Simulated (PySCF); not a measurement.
# Exercise with solution: chemical shift, span and skew from a shielding tensor

Ga(H)2(F)(NH3) (FGaH5N), SMILES N.[F][GaH2] (of its parts, which are bonded in the computed structure), neutral, multiplicity 1. Atoms are numbered in the order given.

```xyz
8

Ga    -0.3978     0.3366     0.0000
H     -1.0703     0.5315     1.4074
H     -1.0703     0.5315    -1.4074
F      1.3570     0.7295     0.0000
N      0.1753    -1.7128     0.0000
H     -0.0791    -2.2495    -0.8282
H     -0.0791    -2.2495     0.8282
H      1.1896    -1.5759     0.0000
```
Charge 0, spin multiplicity 1.

Geometry optimised at PBE0-D3(BJ)/def2-SVP.

GIAO shieldings from PBE0/pcSseg-1 in PySCF, non-relativistic, no solvent. The symmetric part of the tensor of N5 has the principal values 210.9, 228.2, 251.1 ppm. The same nucleus in NH3 has σ = 267.4 ppm at this level (PySCF, at its B3LYP-D3(BJ)/def2-TZVP geometry).

Problem. Work out the isotropic shielding, the ¹⁵N shift against NH3, the span and the skew.

Solution. 
σ(iso) = (σ11 + σ22 + σ33)/3 = 230.1 ppm. δ = σ(ref) − σ(iso) = 267.4 − (230.1) = 37.3 ppm.
Span Ω = σ33 − σ11 = 40.2 ppm. Skew κ = 3(σ(iso) − σ22)/Ω = 0.14. Tumbling in solution averages the tensor to δ; in a static solid the shielding alone would spread this spin-1/2 line over Ω.
